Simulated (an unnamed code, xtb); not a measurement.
One start, two levels: HfCl3 (intended: SMILES [Cl][Hf]([Cl])[Cl]), bond Hf1-Cl3 stretched by 1.4 A.

```xyz
4

Hf    -0.2716    -0.0017    -0.2219
Cl    -0.1633     1.0497    -2.1628
Cl     2.2077     0.5587     2.3465
Cl    -1.7728    -1.6068     0.0382
```
Charge 0, spin multiplicity 2.

With GFN2-xTB (xtb 6.7.1) the first stationary point (very flat minimum (lowest mode 7i cm⁻¹; its symmetry is not resolved)) lies 56.9 kcal/mol below the start; the intended bonds are there; point group D3h.

**Question.** What does PBE0/def2-TZVP with def2 ECPs, unrestricted (unnamed code) give from the same start?

**Answer.** The same connectivity: the first stationary point (minimum) lies 76.4 kcal/mol below the start; the intended bonds are there; point group D3h.
Bond lengths (Å): Hf1–Cl2 2.325, Hf1–Cl3 2.325, Hf1–Cl4 2.325; angles (°): Cl2–Hf1–Cl3 120.0, Cl2–Hf1–Cl4 120.0, Cl3–Hf1–Cl4 120.0. Spin–orbit coupling is left out, which matters for heavy atoms. The multiplicity was held at 2; other spin states were not compared, and one may lie lower.
GFN2-xTB: This xTB method has no spin polarisation; the multiplicity only sets the occupations.
PBE0: <S²> = 0.75. Bonds are judged by distance (1.2 times the sum of covalent radii, 1.32 for bridging hydrogen, 1.5 where pieces are held stiffly; atoms across a flat four-ring of two O, N, S or halogen bridges, and doubly bridged s-block atoms, are not joined).
